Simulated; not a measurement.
AlF3 adduct: PBE0-D4/def2-TZVPD single points on relaxed structures, gas phase. A negative affinity means that the extra electron isn't bound at that geometry and level; within about 0.2 eV of zero the sign isn't settled. Binding counts from free atoms in the multiplicity of their measured ground term, without zero-point energy. A dash marks a value that wasn't run or was left out as unsound. The structures are stationary points that may keep the symmetry of their start. Remarks come from the PBE and PBE0 runs and from stability tests at other levels; not every state was tested. A HOMO above zero means that the electron is unbound at that level and held by the basis, or that self-interaction error raises the level; the energy of removing that electron tells which. HOMO above LUMO (over both spins in singlets and doublets, within one spin in higher multiplets; at PBE or PBE0), or a gap under 0.15 eV within one spin, warns that the state may not be the lowest or that an electron is smeared out.

```json
{"species": "Al(CO)F3 (AlCOF3)", "atoms": "6", "state": "singlet", "geometry": "r2SCAN-D4/def2-SVP", "HOMO (eV)": "-11.13", "LUMO (eV)": "-3.02", "gap (eV)": "8.11", "vertical EA (eV)": "0.44", "binding per atom (eV)": "4.94", "point group (within 0.1 Å)": "C3v", "remarks": "HOMO above zero (-1 doublet), gap within one spin near zero at PBE or PBE0 (-1 doublet)"}
{"species": "Al(H2S)F3 (AlH2SF3)", "atoms": "7", "state": "singlet", "geometry": "PBE-D4/def2-SVP", "HOMO (eV)": "-10.03", "LUMO (eV)": "-1.26", "gap (eV)": "8.76", "vertical EA (eV)": "-0.04", "binding per atom (eV)": "3.79", "point group (within 0.1 Å)": "Cs", "remarks": "HOMO above zero (-1 doublet)"}
{"species": "Al(PH3)F3 (AlPH3F3)", "atoms": "8", "state": "singlet", "geometry": "r2SCAN-D4/def2-SVP", "HOMO (eV)": "-9.93", "LUMO (eV)": "-0.84", "gap (eV)": "9.09", "vertical EA (eV)": "-0.43", "binding per atom (eV)": "3.64", "point group (within 0.1 Å)": "–", "remarks": "HOMO above zero (-1 doublet)"}
{"species": "Al(PMe2H)F3 (C2H7AlF3P)", "atoms": "14", "state": "singlet", "geometry": "PBE0-D4/def2-SVP", "HOMO (eV)": "-8.85", "LUMO (eV)": "-0.49", "gap (eV)": "8.36", "vertical EA (eV)": "-0.61", "binding per atom (eV)": "3.98", "point group (within 0.1 Å)": "–", "remarks": "HOMO above zero (-1 doublet)"}
```

Task: Estimate the rows for Al(NH3)F3 (AlNF3H3) (singlet, r2SCAN-D4/def2-SVP geometry); Al(OPMe3)F3 (C3H9AlF3OP) (singlet, PBE-D4/def2-SVP geometry).

Result: 
```
                 species  atoms    state            geometry  HOMO (eV)  LUMO (eV)  gap (eV)  vertical EA (eV)  binding per atom (eV)  point group (within 0.1 Å)                       remarks
     Al(NH3)F3 (AlNF3H3)      8  singlet  r2SCAN-D4/def2-SVP     -10.43      -0.98      9.44             -0.22                   4.05                           –  HOMO above zero (-1 doublet)
Al(OPMe3)F3 (C3H9AlF3OP)     18  singlet     PBE-D4/def2-SVP      -9.52      -0.62      8.90                 –                   4.19                           –  HOMO above zero (-1 doublet)
```

The gap (eV) runs from 8.11 (Al(CO)F3) to 9.44 (Al(NH3)F3). The vertical EA (eV) runs from -0.61 (Al(PMe2H)F3) to 0.44 (Al(CO)F3).

Wall times, where recorded: PBE0-D4/def2-TZVP single point (6 runs, 6 to 18 atoms), 1.4 to 31 s each; PBE0-D4/def2-TZVPD single point (11 runs, 6 to 18 atoms), 2.1 to 75 s each; r2SCAN-D4/def2-SVP relaxation (3 runs, 6 to 8 atoms), 9 to 47 s each; PBE-D4/def2-SVP relaxation (2 runs, 7 to 18 atoms), 6 to 32 s each; PBE0-D4/def2-SVP relaxation (14 atoms), 29 s. They ran on 4 threads of various Arm Neoverse and Intel Xeon processors. Launch command of the longest: `dft run in.yaml --threads 4 --pin off --events-out ev --progress --plain --max-ram 4787MiB`. The times give a sense of scale, and aren't a controlled comparison. The hosts were shared with other jobs. The program was a development build.
